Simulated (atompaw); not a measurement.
# Building the PAW (atompaw) potential for K (Z = 19) (LDA (PW92), scalar-relativistic).

- Element: K
- Generator: atompaw 4.2.0.5
- Type: PAW
- Functional: LDA (PW92)
- Relativity: scalar-relativistic
- Frozen core: [Ne]
- Valence charge: 9
- Reference configuration: 3s2 3p6 4s1 4p0
- Partial waves: 3s (bound): rc 1.45 bohr; 4s (bound): rc 2.75 bohr; 3p (bound): rc 2.00 bohr; 4p (bound, empty): rc 2.75 bohr; 3d channel at 0.4 Ry: rc 2.75 bohr; 3d channel at 2.9 Ry: rc 2.20 bohr; 4f channel at 0.45 Ry: rc 2.75 bohr
- Local potential: vpsmatchnc scheme with l = 4 at 0.5 Ry, radius 2.70 bohr
- Core correction: smooth core density matched at 1.95 bohr
- Augmentation charge: gaussian compensation charge, radius 2.35 bohr; PAW radius 2.75 bohr; waves and projectors: custom polynom gramschmidtortho

All-electron outer shells of the reference configuration (LDA (PW92), scalar-relativistic, ld1.x):

| shell | level (eV) | outermost node (bohr) | outermost maximum (bohr) |
| --- | --- | --- | --- |
| 2s | -352.25 | 0.11 | 0.32 |
| 2p | -280.02 | – | 0.26 |
| 3s | -35.18 | 0.48 | 1.07 |
| 3p | -18.84 | 0.45 | 1.15 |
| 4s | -2.43 | 1.59 | 4.03 |
| 4p | -0.84 | 1.88 | 5.71 |

**Question.** Does the generator finish with these settings?

**Answer.** Yes, a potential is produced.

**Question.** Estimate the cutoffs (Ry, on a coarse ladder) from which the occupation-weighted sum of valence levels, in a spherical-Bessel basis at the reference potential, stays within 10 and 1 mRy of its value at 400 Ry.

**Answer.** 21 Ry and 35 Ry.

**Question.** What does a ghost test show?

**Answer.** No extra level below or beside the all-electron valence levels (s, p, d, f tested). The logarithmic derivative shows an extra or strongly shifted pseudo pole above the reference energy (f near 1.62 Ry).

**Question.** Is the overlap operator S = 1 + Σ q|β⟩⟨β| positive definite (Bessel basis up to 400 Ry)?

**Answer.** Yes: its lowest eigenvalue is 0.46 (p channel).

The atompaw run behind this took 3.4 s (wall time) on one thread (processor not recorded).
